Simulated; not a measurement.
One composition, many first guesses: [BH2(OH)2]−. Multiplicity 1 throughout.

Each start was first relaxed at a cheaper level, as named. Atoms are numbered as in the pre-relaxed start A:

```xyz
7

B      0.1499     0.0000     0.4105
H      0.1117     0.0000     1.6428
H      1.3346     0.0000    -0.0154
O     -0.5354     1.2535    -0.0579
H     -0.2627     1.4343    -0.9611
O     -0.5354    -1.2535    -0.0579
H     -0.2627    -1.4343    -0.9611
```
Charge -1, spin multiplicity 1.

Level of theory: frozen-core MP2/def2-TZVPD, restricted as run.

|  | start | first stationary point | final structure | point group | ΔE (kcal/mol) |
|---|---|---|---|---|---|
| A | tetrahedral; pre-relaxed with B3LYP (VWN5)-D3(BJ)/def2-TZVPD | first-order saddle (Cs; tetrahedral; against the end: another conformation, H–O–B–O torsions 82° against 50/133°) | same bonds, tetrahedral; against C: another conformation, H–O–B–O torsions 50/133° against 61° | C1 | 1.7 |
| B | trigonal monopyramidal, second arrangement of the ligands; pre-relaxed with B3LYP (VWN5)-D3(BJ)/def2-TZVPD | saddle of order 1 or more (Cs; tetrahedral; against the end: another conformation, H–O–B–O torsions 0/180° against 50/133°) | same bonds, tetrahedral; against C: another conformation, H–O–B–O torsions 50/133° against 61° | C1 | 1.7 |
| C | square pyramidal cap; pre-relaxed with B3LYP (VWN5)-D3(BJ)/def2-TZVPD | minimum | same bonds, tetrahedral | C2 | 0.0 |

A symmetric start tends to keep its symmetry and may stop on a saddle point; such points were followed down their imaginary modes. ΔE is the electronic energy of the final structure above the lowest one found. Bonds are judged by distance (1.2 times the sum of covalent radii, 1.32 for bridging hydrogen, 1.5 where pieces are held stiffly; atoms across a flat four-ring of two O, N, S or halogen bridges, and doubly bridged s-block atoms, are not joined). An optimiser finds the nearest stationary point, so a lower structure may exist.
